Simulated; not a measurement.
Start from `N=C[O][AlH2]` and change one atom or group to get `N=CO`.

PBE0-D4/def2-TZVP geometries, multiplicity 1. Each molecule was computed in one conformer, which needn't be the lowest.

```csv
property,`N=C[O][AlH2]`
LUMO energy (ωB97M-V/def2-TZVPP) / eV,0.03
size of the dipole moment (ωB97M-V/def2-TZVPP) / D,2.43
"ideal-gas entropy at 298 K and 1 bar (rigid rotor, harmonic PBE0-D4/def2-TZVP) / J/(mol·K)",320
HOMO–LUMO gap (PBE0/def2-TZVPP) / eV,6.44
LUMO energy (PBE0/def2-TZVPP) / eV,-1.58
HOMO energy (ωB97M-V/def2-TZVPP) / eV,-10.44
```

Question: Give the same properties after the change, and the shifts. (Best estimate.)

Answer: the program gave:
```json
{"property": "LUMO energy (ωB97M-V/def2-TZVPP) / eV", "`N=CO`": "2.74", "shift": "2.71"}
{"property": "size of the dipole moment (ωB97M-V/def2-TZVPP) / D", "`N=CO`": "1.03", "shift": "-1.40"}
{"property": "ideal-gas entropy at 298 K and 1 bar (rigid rotor, harmonic PBE0-D4/def2-TZVP) / J/(mol·K)", "`N=CO`": "250", "shift": "-70"}
{"property": "HOMO–LUMO gap (PBE0/def2-TZVPP) / eV", "`N=CO`": "8.65", "shift": "2.21"}
{"property": "LUMO energy (PBE0/def2-TZVPP) / eV", "`N=CO`": "0.45", "shift": "2.03"}
{"property": "HOMO energy (ωB97M-V/def2-TZVPP) / eV", "`N=CO`": "-10.53", "shift": "-0.09"}
```

With PBE0 the HOMO falls by 0.19 eV and the LUMO rises by 2.03 eV, so the gap widens by about 2.22 eV. PBE moves the HOMO by -0.24 eV and ωB97M-V by -0.09 eV. The zero-point energy changes by -7.5 kJ/mol with -6 modes. Dipoles are sizes alone; their direction can turn. Modes under 60 cm⁻¹, often nearly free rotors, make the harmonic entropy too high.

Positive LUMOs are unbound, so they and the gaps depend on the basis.

Wall-clock times of runs on species here (6 to 8 atoms): PBE0-D4/def2-TZVPP single point (2 runs), 0.85 to 2.8 s each; B97M-V/def2-TZVPP single point (2 runs), 3.3 to 9 s each; wB97M-V/def2-TZVPP single point (2 runs), 3.4 to 11 s each; PBE0-D4/def2-TZVP vibrational analysis (2 runs), 23 to 99 s each; PBE0-D4/def2-TZVP relaxation (2 runs), 8 s to 1.9 min each. They ran on 2 threads of Arm Neoverse V1 or Arm Neoverse V2. The hosts were shared, so the times are rough. The program was a development build.
